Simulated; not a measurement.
Basis sets compared for trans-Co(H2O)2(acac)2 (C10H18CoO6). Charge 0, multiplicity 4. Geometry r2SCAN-D4/def2-SVP. The program on 2 threads of AMD EPYC 7R13 on a shared host and a share (18 GiB) of an NVIDIA H100 80GB HBM3; times are rough, and most runs start from earlier orbitals.

| atom | x (Å) | y (Å) | z (Å) |
| --- | --- | --- | --- |
| Co1 | -0.0002 | 0.0006 | -0.0002 |
| O2 | 1.1529 | -1.6919 | 0.8252 |
| H3 | 0.3539 | -2.2059 | 1.0267 |
| H4 | 1.3362 | -1.2275 | 1.6583 |
| O5 | -1.1532 | 1.6926 | -0.8256 |
| H6 | -1.3364 | 1.2286 | -1.6589 |
| H7 | -0.3542 | 2.2067 | -1.0267 |
| O8 | 0.1890 | 0.8065 | 1.8283 |
| C9 | -0.7684 | 1.0040 | 2.6429 |
| C10 | -0.4847 | 1.9691 | 3.7673 |
| C11 | -2.0311 | 0.3784 | 2.5684 |
| C12 | -2.3779 | -0.5926 | 1.6049 |
| C13 | -3.7341 | -1.2501 | 1.6706 |
| O14 | -1.6169 | -0.9862 | 0.6641 |
| H15 | -1.3182 | 2.0634 | 4.4761 |
| H16 | 0.4216 | 1.6464 | 4.3046 |
| H17 | -0.2575 | 2.9591 | 3.3388 |
| H18 | -2.7698 | 0.6256 | 3.3335 |
| H19 | -4.3292 | -0.9272 | 2.5356 |
| H20 | -3.6082 | -2.3447 | 1.6967 |
| H21 | -4.2865 | -1.0215 | 0.7438 |
| O22 | -0.1884 | -0.8080 | -1.8279 |
| C23 | 0.7701 | -1.0074 | -2.6408 |
| C24 | 0.4890 | -1.9771 | -3.7618 |
| C25 | 2.0318 | -0.3793 | -2.5677 |
| C26 | 2.3765 | 0.5950 | -1.6067 |
| C27 | 3.7300 | 1.2575 | -1.6756 |
| O28 | 1.6147 | 0.9888 | -0.6666 |
| H29 | 1.3224 | -2.0706 | -4.4711 |
| H30 | 0.2664 | -2.9668 | -3.3297 |
| H31 | -0.4192 | -1.6601 | -4.2993 |
| H32 | 2.7711 | -0.6273 | -3.3319 |
| H33 | 4.3294 | 0.9271 | -2.5345 |
| H34 | 4.2798 | 1.0437 | -0.7443 |
| H35 | 3.5990 | 2.3508 | -1.7163 |

Single mean-field runs in def2-TZVP are fitted with def2-universal-jkfit. The order of the spin states hangs on the level: the doublet lies 0.30 eV below the quartet at PBE-D4/def2-TZVP, but 0.42 eV above it at PBE0-D4/def2-TZVP.

Binding counts from free atoms (Co quartet, O triplet, H doublet, C triplet) in the same basis, without a counterpoise term.

```tsv
level	functions	energy (Eh)	HOMO (eV)	LUMO (eV)	binding per atom (eV)	wall time
PBE-D4/def2-SVP	345	-2224.1710	-3.34	-2.76	4.61	16 s
PBE0-D4/def2-SVP	345	-2224.2282	-5.82	-0.80	4.49	15 s
```

**Question.** Estimate the rows for PBE-D4/def2-TZVP (with forces), PBE0-D4/def2-TZVP.

**Answer.** 
```csv
level,functions,energy (Eh),HOMO (eV),LUMO (eV),binding per atom (eV),wall time
PBE-D4/def2-TZVP (with forces),649,-2225.3177,-3.70,-3.15,–,8.6 s
PBE0-D4/def2-TZVP,649,-2225.3557,-5.99,-0.98,4.42,9.5 s
```
